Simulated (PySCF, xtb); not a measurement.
CF₃, SMILES F[C-](F)F, charge -1.

GFN2-xTB in xtb at its own geometry gives an orbital gap of 9.86 eV.

Geometry: ωB97X-D3(BJ)/def2-SVPD.

### Question
What does B3LYP/def2-TZVPD run with PySCF give? (The exact figures need the calculation; the answer reports its results.)

### Answer
gap 4.88 eV (levels -0.19 and 4.69 eV).
